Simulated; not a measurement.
The gradient vanishes at this geometry of AsH3 (point group D3h).

```xyz
4

As     0.0000     0.0000     0.0000
H     -0.7300     0.0000     1.2644
H     -0.7300     0.0000    -1.2644
H      1.4599     0.0000     0.0000
```
Charge 0, spin multiplicity 1.

### Question
Minimum or saddle, according to frozen-core MP2/def2-TZVP, restricted?

### Answer
First-order saddle, 1094i cm⁻¹. Modes (cm⁻¹): 1094i, 922, 922, 2511, 2572, 2572. The lowest imaginary mode moves mainly H2, H3, H4. Stepping along it and relaxing lowers the energy by 38.3 kcal/mol: the bonds are kept, in a shape that is pyramidal, angles summing to 278° (that point against this one: As–H 1.51 against 1.46 Å; sorted bond angles differing by up to 27°), and the point group is then C3v (minimum).
